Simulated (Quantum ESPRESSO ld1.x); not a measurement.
Fr78+, configuration [He] 2s2 2p5. All-electron calculation, non-relativistic Kohn-Sham, LDA (Slater exchange, VWN5 correlation), spin-unpolarised, spherical densities, point nucleus; relativity is left out, which matters for an element this heavy. Program: ld1.x of Quantum ESPRESSO 7.5.

Radial electron density D(r) = 4 pi r^2 rho(r):

r (bohr)  D(r) (e/bohr)
0.00113           6.089
0.001369          8.576
0.001658          11.97
0.002009          16.54
0.002435          22.55
0.002927          29.91
0.003546          39.43
0.004297          50.82
0.005206          63.73
0.006308          77.36
0.007643          90.29
0.009261          100.7
0.01122           106.4
0.0136            106.2
0.01648           100.4
0.01996           91.66
0.02419           84.81
0.02931           84.73
0.03551           92.85
0.04303           104.5
0.05214           109.9
0.06267           101.2
0.07593           76.96
0.09201           46.20
0.1115            20.85
0.1351            6.678
0.1637            1.417
0.1983           0.1829
0.2403          0.01297

D(r) has 2 maxima, at r = 0.0123, 0.0513 bohr, and minima at 0.0266 bohr, inside which lie 2.15 electrons.

Cost: the run behind this needed 1.1 s of wall time on one thread (processor not recorded).
